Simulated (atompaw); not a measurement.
osmium (Os) PAW (atompaw): all-electron and pseudo phase curves

* Element: osmium (Os)
* Generator: atompaw 4.2.0.5
* Type: PAW
* Functional: LDA (PW92)
* Relativity: non-relativistic
* Frozen core: [Kr] 4d10 4f14
* Valence charge: 16
* Reference configuration: 5s2 5p6 5d5 6s0 6p0 (charge +3)
* Partial waves: 5s (bound): rc 2.10 bohr; 6s (bound, empty): rc 2.00 bohr; 5p (bound): rc 2.10 bohr; 6p (bound, empty): rc 2.50 bohr; 5d (bound): rc 2.50 bohr; 5d channel at 1.15 Ry: rc 2.50 bohr
* Local potential: troulliermartins scheme with l = 3 at 0 Ry, radius 2.35 bohr
* Core correction: smooth core density matched at 2.10 bohr
* Augmentation charge: besselshape compensation charge, radius 2.20 bohr; PAW radius 2.50 bohr; waves and projectors: custom polynom gramschmidtortho

The phase is arctan(r·u′/u) with u = r·R(r), unwrapped; energies in Ry, scanned from -10 to 5 Ry. A pole is an energy at which the radial function vanishes at the test radius. The pseudo phase is shifted by a multiple of π to meet the all-electron one at the reference energy, and phase errors are pseudo minus all-electron; the curves can meet again beyond the range given. Levels narrower than the energy grid can be missing from the lists of poles.

**Question.** For each channel, where are the poles, and over which energies does the pseudopotential scatter like the atom?

**Answer.**

```
channel  radius (bohr)  reference energy (Ry)  poles, all-electron       poles, pseudo  unbroken range about the reference energy with phases within 0.05 rad  phase error 1 Ry above the reference energy (rad)
      s           2.50                  -2.04          -7.62, 0.96  -7.62, -1.36, 1.77                                                             below -1.6                                             -3.005
      p           2.50                  -1.58          -5.59, 2.28         -5.59, 1.38                                                              below 0.8                                             -0.026
      d           2.50                  -2.66          -2.22, 4.98               -2.22                                                        the whole range                                             +0.001
```

Note: ghost state, extra bound levels that the all-electron valence spectrum of the same l lacks: s at -18.2 eV. A true bound ghost makes a file unfit for plane-wave use.

Phases in the d channel:

```
E (Ry)  all-electron  pseudo
-10.00         1.428   1.429
 -9.52         1.424   1.424
 -9.04         1.418   1.419
 -8.56         1.413   1.413
 -8.08         1.406   1.407
 -7.60         1.399   1.399
 -7.12         1.390   1.391
 -6.64         1.380   1.381
 -6.16         1.368   1.368
 -5.68         1.353   1.353
 -5.20         1.333   1.333
 -4.72         1.305   1.306
 -4.24         1.263   1.264
 -3.76         1.182   1.183
 -3.28         0.942   0.944
 -2.80        -0.749  -0.748
 -2.32        -1.525  -1.525
 -1.84        -1.679  -1.678
 -1.36        -1.765  -1.764
 -0.88        -1.844  -1.843
 -0.40        -1.946  -1.944
  0.08        -2.114  -2.112
  0.56        -2.473  -2.472
  1.04        -3.277  -3.277
  1.52        -4.012  -4.011
  2.00        -4.324  -4.323
  2.48        -4.470  -4.468
  2.96        -4.554  -4.551
  3.44        -4.609  -4.605
  3.92        -4.649  -4.645
  4.40        -4.680  -4.675
  4.88        -4.707  -4.701
```

The atompaw run behind this took 0.91 s on one thread (processor not recorded).
